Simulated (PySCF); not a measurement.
An unknown is described by computed data only.

Formula: C7H13OP.

| Item | Value |
| --- | --- |
| NMR, other nuclei | isotropic shieldings of nuclei other than C and H, by class: 147 (1 O), 206 (1 P) ppm [GIAO PBE0/pcSseg-1] |
| 13C NMR | chemical shifts (computed TMS as zero) by class: 235.2 (1 C), 147.3 (1 C), 134.3 (1 C), 59.4 (1 C), 38.5 (1 C), 23.7 (2 C) ppm [GIAO PBE0/pcSseg-1] |
| Dipole | 0.98 D [PBE0/pcSseg-1] |
| 1H NMR | chemical shifts (computed TMS as zero) by class: 7.40 (1 H), 6.23 (1 H), 6.12 (1 H), 4.04 (3 H), 3.69 (1 H), 1.23 (6 H) ppm [GIAO PBE0/pcSseg-1] |
| Rotational structure | rotational constants A, B, C: 1.726, 0.982, 0.726 GHz [GFN2-xTB] |

The electronic properties come from PySCF, for the isolated species, density fitting. Levels stand in brackets. Isolated species at its GFN2-xTB geometry (one conformer only). GFN2-xTB frequencies show an imaginary mode (59i cm⁻¹), so this geometry is no minimum at that level. NMR classes are plain means over equivalent atoms (diastereotopic ones count apart unless rotation or inversion swaps them), as if these changed places fast.

**Question.** Give a SMILES that accounts for the data.

**Answer.** Numbering: `[CH2:1]=[CH:2]/[P:3]=[C:4](/[O:5][CH3:6])[CH:7]([CH3:8])[CH3:9]`. 7 carbons fall into 6 classes; from least to most shielded: carbon bonded to C, O and P [C4] (235.2 ppm), alkene CH carbon [C2] (147.3 ppm), terminal =CH2 carbon [C1] (134.3 ppm), methoxy carbon [C6] (59.4 ppm), sp3 CH carbon [C7] (38.5 ppm), methyl carbon [C8/C9] (23.7 ppm, 2 C). Hydrogen classes from least to most shielded: 1 H on an alkene CH carbon, C2 (7.40 ppm), 1 H on a terminal =CH2 carbon, C1 (6.23 ppm), 1 H on a terminal =CH2 carbon, C1 (6.12 ppm), 3 H on a methoxy carbon, C6 (4.04 ppm), 1 H on an sp3 CH carbon, C7 (3.69 ppm), 6 H on 2 methyl carbons, C8/C9 (1.23 ppm, a mean of values up to 0.5 ppm apart in this geometry). The other shieldings belong to: 147 ppm, ether oxygen [O5]; 206 ppm, phosphorus bonded to 2 C [P3]. The optimised geometry has point group Cs and is an asymmetric top. Structure: `C=C/P=C(/OC)C(C)C`. Computed isomers that give other values at the same levels: `C#CC[P@@](C)(=O)C(C)C` (13C chemical shifts (computed TMS as zero) by class: 82.8 (1 C), 78.1 (1 C), 29.6 (1 C), 23.5 (1 C), 15.8 (1 C), 15.7 (1 C), 15.6 (1 C) ppm); `C=C[P@@](C)(=O)C1CCC1` (13C chemical shifts (computed TMS as zero) by class: 143.4 (1 C), 141.6 (1 C), 34.4 (1 C), 19.3 (1 C), 18.6 (1 C), 18.5 (1 C), 16.8 (1 C) ppm); `C=CCP1CCOCC1` (13C chemical shifts (computed TMS as zero) by class: 142.4 (1 C), 122.1 (1 C), 70.5 (2 C), 46.7 (1 C), 32.4 (2 C) ppm). The assignments are read from this structure; whether some other isomer fits the data as well wasn't checked.

The values belong to the conformer `[CH2:1]=[CH:2]/[P:3]=[C:4](/[O:5][CH3:6])[CH:7]([CH3:8])[CH3:9]`: C1–C2–P3–C4 180°, P3–C4–O5–C6 0°, P3–C4–C7–C8 119°.

Timing: 4 timed runs behind this (PBE0/pcSseg-1 NMR shielding; inputs of 22 atoms) took 41 s to 2.9 min of wall time each, on one thread of Arm Neoverse V2 (where recorded). Some hosts were shared with other jobs, which can slow a run.
